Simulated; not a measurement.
The numbers below are computed, except where a source is named.
Md3+, configuration [Rn] 5f11 7p1 (not the ground configuration). Code: a radial shooting solver on a logarithmic mesh with Libxc functionals. Model: scalar-relativistic Kohn-Sham, PBE, spin-polarised, spherical densities, finite nucleus; open shells are filled with parallel spins first (spin-orbit coupling, left out, can overturn this in heavy ions); Fermi nuclear charge, rms radius 5.89 fm (estimated from 0.836 A^(1/3) + 0.57 fm).

Normalised radial functions P(r) = r R(r), r in bohr:

| r | 6p down | 5f up | 7p up |
|---|---|---|---|
| 0.002072 | 0.0104 | 0.0000 | 0.0043 |
| 0.003349 | 0.0216 | 0.0000 | 0.0089 |
| 0.005369 | 0.0429 | 0.0000 | 0.0177 |
| 0.008676 | 0.0812 | 0.0002 | 0.0334 |
| 0.01391 | 0.1362 | 0.0008 | 0.0561 |
| 0.02248 | 0.1851 | 0.0044 | 0.0762 |
| 0.03604 | 0.1486 | 0.0202 | 0.0611 |
| 0.05824 | -0.0580 | 0.0805 | -0.0240 |
| 0.09337 | -0.2556 | 0.2441 | -0.1052 |
| 0.1509 | 0.0169 | 0.5069 | 0.0077 |
| 0.2419 | 0.3520 | 0.5241 | 0.1440 |
| 0.3909 | -0.2565 | -0.1457 | -0.1093 |
| 0.6268 | -0.3563 | -0.9674 | -0.1308 |
| 1.013 | 0.7209 | -0.9831 | 0.3031 |
| 1.624 | 0.8754 | -0.4823 | 0.1084 |
| 2.624 | 0.2729 | -0.1164 | -0.5389 |
| 4.207 | 0.0213 | -0.0111 | -0.5215 |
| 6.799 | 0.0002 | -0.0002 | -0.1001 |
| 10.9 | 0.0000 | 0.0000 | -0.0024 |

6p down: eigenvalue -59.738 eV, 4 radial nodes at r = 0.0524, 0.149, 0.337, 0.744 bohr, <r> = 1.49 bohr, 90 % of the charge inside 2.14 bohr. 5f up: eigenvalue -45.391 eV, 1 radial node at r = 0.362 bohr, <r> = 0.997 bohr, 90 % of the charge inside 1.56 bohr. 7p up: eigenvalue -20.272 eV, 5 radial nodes at r = 0.0524, 0.148, 0.335, 0.725, 1.76 bohr, <r> = 3.51 bohr, 90 % of the charge inside 4.94 bohr.

The run behind this took 0.38 s of wall time on one thread (processor not recorded).
